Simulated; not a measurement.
Correlation energies from several functionals, in hartree. Species: Cd [Kr] 4d10 5s2; Gd3+ [Xe] 4f7; Os3+ [Xe] 4f14 5d5; H 1s1; Pa5+ [Rn]. Calculated with a radial shooting solver on a logarithmic mesh with Libxc functionals: non-relativistic Kohn-Sham, PBE, spin-polarised, spherical densities, point nucleus. Every spin shell is full or empty, so the densities are truly spherical. Functionals are evaluated on that one density, not self-consistently.

functional       Cd     Gd3+     Os3+           H     Pa5+
PW92        -4.5509  -6.1721  -7.6545   -0.021956  -9.3015
PBE         -2.5342  -3.5197  -4.4717  -0.0057073  -5.4812
PBEsol      -2.8705  -3.9622  -5.0090  -0.0076592  -6.1274
LYP         -2.4248  -3.2249  -3.9629           0  -4.7759
PW91        -2.7373  -3.7955  -4.8048  -0.0063223  -5.8849
AM05        -4.2352  -5.7852  -7.2119   -0.019181  -8.7849
OP (B88)    -2.3502  -3.1521  -3.8815           0  -4.7015
revTPSS     -2.5696  -3.5544  -4.5029           0  -5.5200
SCAN        -2.5396  -3.5449  -4.5040           0  -5.5055
r2SCAN      -2.5549  -3.5618  -4.5184           0  -5.5271

Run times: 5 timed runs behind this took 0.07 to 0.32 s of wall time each (median 0.28 s), on one thread (processor not recorded).
